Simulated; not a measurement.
C3H9BSi can be A, `C=C([SiH3])BC`, or B, `CB/C=C/[SiH3]`.

Calculated with an electronic-structure code (gas phase, PBE0-D4/def2-TZVP geometries, no zero-point term in ΔE). CCSD(T)/CBS adds triple-zeta CCSD(T) − MP2 to the extrapolated MP2 energy (def2 sets, frozen cores). DFT in def2-TZVPP. B3LYP here is the variant with VWN-RPA as its local correlation; programs differ in this. One conformer a species, not always the lowest.

(1) Which isomer does CCSD(T)/CBS put lower? Give the gap. (Best estimate.)

(2) Give E(B) − E(A) in kcal/mol with MP2/def2-TZVPP, ωB97M-V, CCSD(T)/def2-TZVPP, r2SCAN-D4, PBE-D4, B3LYP-D4, HF/def2-TZVPP. (An estimate is asked.)

Largest T1 diagnostic: 0.011.

Results:

(1) Computed: A, by 1.5 kcal/mol.

(2) Computed: MP2/def2-TZVPP 1.9, ωB97M-V 1.7, CCSD(T)/def2-TZVPP 1.5, r2SCAN-D4 1.3, PBE-D4 1.3, B3LYP-D4 1.3, HF/def2-TZVPP 0.9. None reverses the order clearly.

The D4 term adds +0.9 kcal/mol with B3LYP and +0.5 kcal/mol with PBE0; it sums over pairs of atoms, weighted by their polarisabilities, and B3LYP, whose exchange is more repulsive, gets the larger term.

Wall-clock times of runs on species here (14 atoms): PBE-D4/def2-TZVPP single point (2 runs), 4.2 to 5.5 s each; CCSD(T)/def2-TZVPP single point (2 runs), 4.6 to 6 min each. They ran on 4 threads of Arm Neoverse N1 or Arm Neoverse V1. The hosts were shared with other jobs. The program was a development build.
